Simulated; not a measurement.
Pm4+, 57 electrons, occupied as [Xe] 4f3. Calculated with a radial shooting solver on a logarithmic mesh with Libxc functionals: scalar-relativistic Kohn-Sham, BLYP, spin-polarised, spherical densities, finite nucleus; open shells are filled with parallel spins first (spin-orbit coupling, left out, can overturn this in heavy ions); Fermi nuclear charge, rms radius 4.962 fm.

Local quantities along the radius. ELF = 1/(1 + alpha^2) is the electron localisation function; alpha = (tau - tau_W)/tau_unif compares the Pauli kinetic energy density with that of the uniform gas (summed over spins); r v_xc is r times the local exchange-correlation potential of spin up (hartree bohr). tau is taken from the large components.

r (bohr)	ELF	alpha	r v_xc
0.00189	0.999	0.02615	-0.1544
0.002481	0.999	0.02860	-0.1811
0.003283	0.999	0.03273	-0.2154
0.004309	0.998	0.03929	-0.2556
0.005701	0.997	0.05064	-0.3037
0.007483	0.995	0.07018	-0.3554
0.009901	0.988	0.1087	-0.4106
0.013	0.966	0.1870	-0.4608
0.0172	0.880	0.3695	-0.5026
0.02257	0.635	0.7579	-0.5302
0.02986	0.363	1.325	-0.5530
0.03951	0.363	1.326	-0.6110
0.05186	0.592	0.8303	-0.7412
0.06862	0.744	0.5867	-0.8605
0.09007	0.641	0.7483	-0.9032
0.1192	0.360	1.335	-0.8973
0.1564	0.447	1.111	-1.009
0.207	0.726	0.6136	-1.192
0.2717	0.662	0.7149	-1.167
0.3595	0.221	1.875	-1.009
0.4718	0.507	0.9859	-1.201
0.6243	0.742	0.5899	-1.345
0.8195	0.486	1.029	-1.218
1.084	0.309	1.494	-1.091
1.435	0.662	0.7145	-1.091
1.883	0.737	0.5967	-0.9268
2.491	0.410	1.199	-0.6572
3.27	0.044	4.640	-0.5560
4.327	0.001	41.38	-0.2313

On this mesh the ELF has minima near r = 0.034, 0.14, 0.36, 1.1 bohr, which separate the shells, and maxima near 0.069 (0.74), 0.24 (0.75), 0.62 (0.74), 1.6 (0.75).

Cost: the calculation behind this took 0.22 s of wall time on one thread (processor not recorded).
